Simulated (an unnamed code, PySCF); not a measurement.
Input for the unnamed code:
Unnamed-code input:
```yaml
crystal:
  periodic: [false, false, false]
  atoms:
    - {symbol: C, position_ang: [-0.99014642, 0.71710802, -0.17986626]}
    - {symbol: C, position_ang: [0.33325385, 1.14420027, -0.13835265]}
    - {symbol: C, position_ang: [1.22935694, -0.03000820, 0.09982160]}
    - {symbol: C, position_ang: [0.25072853, -1.15845509, 0.18577098]}
    - {symbol: C, position_ang: [-1.03977176, -0.66755839, 0.01504051]}
    - {symbol: H, position_ang: [-1.85023973, 1.36126805, -0.33915678]}
    - {symbol: H, position_ang: [0.69733873, 2.15759310, -0.25553311]}
    - {symbol: H, position_ang: [1.85993624, 0.07802093, 1.02783976]}
    - {symbol: H, position_ang: [1.99532939, -0.17212670, -0.71479905]}
    - {symbol: H, position_ang: [0.54160206, -2.18783524, 0.35613290]}
    - {symbol: H, position_ang: [-1.94449352, -1.26863986, 0.03103119]}
basis:
  gaussian:
    orbitals: STO-3G
total_charge: -1
magnetization: {spin_polarized: true, initial_magnetization: 1}
correlation: {method: ccsd_t, electrons: outside_noble_gas}
accuracy: high
```

### Question
Give the equivalent PySCF input.

### Answer
One answer among several that fit: 
```python
from pyscf import gto, scf, cc

mol = gto.Mole()
mol.atom = '''
    C    -0.990146    0.717108   -0.179866
    C     0.333254    1.144200   -0.138353
    C     1.229357   -0.030008    0.099822
    C     0.250729   -1.158455    0.185771
    C    -1.039772   -0.667558    0.015041
    H    -1.850240    1.361268   -0.339157
    H     0.697339    2.157593   -0.255533
    H     1.859936    0.078021    1.027840
    H     1.995329   -0.172127   -0.714799
    H     0.541602   -2.187835    0.356133
    H    -1.944494   -1.268640    0.031031
'''
mol.basis = 'sto-3g'
mol.charge = -1
mol.spin = 1
mol.verbose = 4
mol.build()

mf = scf.UHF(mol)
mf.kernel()

mycc = cc.CCSD(mf, frozen=5)
mycc.kernel()
et = mycc.ccsd_t()
print('E(CCSD(T)) = %.10f' % (mycc.e_tot + et))
```

Both were run: the unnamed code gave -190.570749 Eh and PySCF -190.570749 Eh, 0.000 mEh apart.
